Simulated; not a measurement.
C9H16⁻, a cluster cut from hexagonal diamond. Total charge -1; doublet. Geometry PBE-D4/def2-SVP; atoms count from 1.

Cartesian coordinates in Å:
```
C 0.166 -0.428 1.408
C 1.082 -0.825 0.243
C -1.246 -1.495 -0.660
C 0.275 -1.557 -0.864
C 1.809 0.430 -0.264
C -0.904 0.543 0.894
C -1.786 -0.137 -0.190
C -0.213 1.823 0.398
C 0.864 1.569 -0.663
H -0.305 -1.333 1.875
H 0.770 0.065 2.217
H 1.864 -1.550 0.631
H -1.521 -2.261 0.112
H -1.773 -1.816 -1.594
H 0.586 -2.647 -0.878
H 0.547 -1.147 -1.862
H 2.480 0.797 0.557
H 2.484 0.169 -1.121
H -1.581 0.825 1.759
H -2.824 -0.297 0.238
H -1.914 0.549 -1.057
H 0.270 2.320 1.280
H -0.973 2.552 0.010
H 0.382 1.331 -1.637
H 1.463 2.517 -0.830
```

The highest occupied level of the relaxed charge -1 doublet lies above zero (up to 3.16 eV). By energy differences it is unbound by 2.08 eV (each at its own geometry, against the charge 0 singlet, at PBE0-D4/def2-TZVP) and held by the finite basis.

Q: Estimate the Mulliken populations from the PBE0/def2-TZVP orbitals of the program.

A: 
```tsv
atom	charge (e)	spin (α − β)
C1	0.15	-0.32
C2	0.07	0.03
C3	0.00	-0.18
C4	0.02	-0.23
C5	0.00	-0.23
C6	0.07	0.03
C7	0.02	-0.23
C8	0.00	-0.23
C9	-0.04	-0.12
H10	-0.12	0.21
H11	-0.11	0.18
H12	-0.18	0.23
H13	-0.10	0.18
H14	-0.03	0.10
H15	-0.12	0.21
H16	-0.02	0.08
H17	-0.08	0.15
H18	-0.04	0.12
H19	-0.18	0.23
H20	-0.12	0.21
H21	-0.02	0.08
H22	-0.08	0.15
H23	-0.04	0.12
H24	0.00	0.08
H25	-0.06	0.15
```
Mulliken values depend strongly on the basis.

Q: Where does the spin sit?

A: Summed by element: C -1.50, H 2.50, of 1 unpaired in all. Largest on single atoms: C1 -0.32, C4 -0.23, C7 -0.23.

Q: And the Mayer bond orders between heavy atoms (over 0.3)?

A: C1–C2 1.06 (1.53 Å); C1–C6 1.06 (1.53 Å); C2–C4 1.01 (1.55 Å); C2–C5 1.03 (1.54 Å); C3–C4 1.16 (1.54 Å); C3–C7 1.16 (1.54 Å); C5–C9 1.12 (1.53 Å); C6–C7 1.01 (1.55 Å); C6–C8 1.03 (1.54 Å); C8–C9 1.12 (1.53 Å).
